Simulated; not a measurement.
All-electron atom: Sg IV in [Rn] 5f14 6d3 (the NIST ground configuration). All-electron calculation, Dirac Kohn-Sham, revPBE, spin-unpolarised, spherical densities, finite nucleus; open shells fill j = l - 1/2 first; Fermi nuclear charge, rms radius 5.97 fm (estimated from 0.836 A^(1/3) + 0.57 fm). Program: a radial shooting solver on a logarithmic mesh with Libxc functionals.

Unscreened Slater integrals over Kohn-Sham orbitals (hartree). Large and small components are both included. Empty in this configuration: 6d5/2.

F0(6d3/2,6d3/2): 0.46756
F2(6d3/2,6d3/2): 0.25036
F0(6d3/2,5f7/2): 0.57964
F2(6d3/2,5f7/2): 0.18117
G3(6d3/2,5f7/2): 0.066152
G5(6d3/2,5f7/2): 0.051376
F0(6d3/2,5f5/2): 0.58163
F2(6d3/2,5f5/2): 0.17666
G1(6d3/2,5f5/2): 0.074341
G3(6d3/2,5f5/2): 0.061568
F0(6d3/2,6p3/2): 0.52851
F2(6d3/2,6p3/2): 0.26741
G1(6d3/2,6p3/2): 0.31715
G3(6d3/2,6p3/2): 0.19844
F0(6d3/2,6d5/2): 0.45467
F2(6d3/2,6d5/2): 0.24292
G2(6d3/2,6d5/2): 0.24202
G4(6d3/2,6d5/2): 0.16194
F0(5f7/2,5f7/2): 1.0360
F2(5f7/2,5f7/2): 0.52068
F4(5f7/2,5f7/2): 0.34346
F6(5f7/2,5f7/2): 0.25369
F0(5f7/2,5f5/2): 1.0497
F2(5f7/2,5f5/2): 0.52759
F4(5f7/2,5f5/2): 0.34817
G2(5f7/2,5f5/2): 0.52635
G4(5f7/2,5f5/2): 0.34749
G6(5f7/2,5f5/2): 0.25676
F0(5f7/2,6p3/2): 0.73829
F2(5f7/2,6p3/2): 0.29736
G2(5f7/2,6p3/2): 0.15661
G4(5f7/2,6p3/2): 0.12123
F0(5f7/2,6d5/2): 0.55253
F2(5f7/2,6d5/2): 0.16291
F4(5f7/2,6d5/2): 0.081377
G1(5f7/2,6d5/2): 0.066231
G3(5f7/2,6d5/2): 0.055342
G5(5f7/2,6d5/2): 0.043371
F0(5f5/2,5f5/2): 1.0640
F2(5f5/2,5f5/2): 0.53529
F4(5f5/2,5f5/2): 0.35354
F0(5f5/2,6p3/2): 0.74250
F2(5f5/2,6p3/2): 0.29270
G2(5f5/2,6p3/2): 0.14712
G4(5f5/2,6p3/2): 0.11503
F0(5f5/2,6d5/2): 0.55426
F2(5f5/2,6d5/2): 0.15863
F4(5f5/2,6d5/2): 0.078050
G1(5f5/2,6d5/2): 0.060137
G3(5f5/2,6d5/2): 0.051381
G5(5f5/2,6d5/2): 0.040563
F0(6p3/2,6p3/2): 0.63032
F2(6p3/2,6p3/2): 0.34582
F0(6p3/2,6d5/2): 0.50875
F2(6p3/2,6d5/2): 0.24983
G1(6p3/2,6d5/2): 0.28332
G3(6p3/2,6d5/2): 0.17773
F0(6d5/2,6d5/2): 0.44302
F2(6d5/2,6d5/2): 0.23740
F4(6d5/2,6d5/2): 0.15876

Timing: the calculation behind this took 0.29 s of wall time on one thread (processor not recorded).
